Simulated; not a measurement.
Problem. The mean radii <r> (bohr) of the occupied orbitals of an atom or ion are listed with their occupations. All-electron calculation, Dirac Kohn-Sham, BLYP, spin-unpolarised, spherical densities, point nucleus. Program: a radial shooting solver on a logarithmic mesh with Libxc functionals.

| orbital | occ. | <r> |
|---|---|---|
| 1s1/2 | 2 | 0.01278 |
| 2s1/2 | 2 | 0.05281 |
| 2p1/2 | 2 | 0.04253 |
| 2p3/2 | 4 | 0.05333 |
| 3s1/2 | 2 | 0.1378 |
| 3p1/2 | 2 | 0.1292 |
| 3p3/2 | 4 | 0.1486 |
| 3d3/2 | 4 | 0.1278 |
| 3d5/2 | 6 | 0.1334 |
| 4s1/2 | 2 | 0.2984 |
| 4p1/2 | 2 | 0.2961 |
| 4p3/2 | 4 | 0.3337 |
| 4d3/2 | 4 | 0.3287 |
| 4d5/2 | 6 | 0.3397 |
| 4f5/2 | 6 | 0.3251 |
| 4f7/2 | 8 | 0.3304 |
| 5s1/2 | 2 | 0.6136 |
| 5p1/2 | 2 | 0.6353 |
| 5p3/2 | 4 | 0.7155 |
| 5d3/2 | 4 | 0.7914 |
| 5d5/2 | 6 | 0.8194 |
| 6s1/2 | 2 | 1.361 |
| 6p1/2 | 2 | 1.529 |
| 6p3/2 | 4 | 1.808 |
| 7s1/2 | 1 | 4.097 |
| 5f5/2 | 6 | 1.300 |
| 5f7/2 | 2 | 1.374 |
| 6d3/2 | 1 | 3.852 |

Name the element and its charge. Open shells, if any, fill j = l - 1/2 first.

Solution. Z = 96, curium, charge 0: Cm in [Rn] 5f8 6d1 7s1. The 1s radius gives Z: for a bare nucleus <r> = (2 gamma + 1)/(2Z) with gamma = sqrt(1 - (Z/c)^2), 0.01264 bohr for Z = 96, and screening makes it slightly larger (0.01278 here). The occupations add up to 96, and the charge is Z minus that.

The calculation behind this needed 0.33 s on one thread (processor not recorded).
